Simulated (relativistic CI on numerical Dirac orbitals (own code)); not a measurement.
Radial Dirac CI calculation of Cm LX.

Command:

```sh
python run_levels.py task.json out
```

Input:

```
atom Cm  Z=96  charge=59  electrons=37
nucleus A=247  rms_radius_fm=5.8153
hamiltonian dirac-coulomb  breit=on  qed=on  c_scale=1
orbitals kli  potential=per-configuration
slater_scale 1
correlation none
mixing on
grid step=0.0125 r_max=2.5
scf mixing=0.9 start=previous max_iterations=150 tolerance=0.0001 node_fill=0.05
configurations
  [Kr] 4d
end
```

Output:

```
SCF 1: [Kr] 4d
 iter      energy (Ha)   residual   last orbital (Ha)
    1    -28354.530431   4.86e+00   -118.13305
    2    -28522.577501   4.66e-01   -137.01228
    3    -28523.312550   2.33e-02   -135.43428
    4    -28523.314784   3.16e-04   -135.36468
    5    -28523.314751   1.06e-05   -135.36700
orbital energies (Ha): 3p3/2 -296.1020  3d3/2 -275.9128  3d5/2 -267.5054  4s -167.1798  4p1/2 -161.2388  4p3/2 -147.1556  4d3/2 -138.2210  4d5/2 -135.3670
configuration averages (Ha): Dirac-Coulomb, Breit, QED
  4d                          -28523.314751   42.316038   31.248055
levels: no., configuration, term, J, E (cm-1), weight
   1 4d                     2D   3/2              0.0  1.00
   2 4d                     2D   5/2         609626.0  1.00
lowest total energy -28451.417258 Ha
end: converged
```

Against the reference input this run has: SCF mixing 0.9, SCF tolerance 0.0001, start potential previous. The reference run ends at -28451.417254 Ha with Breit and QED terms.
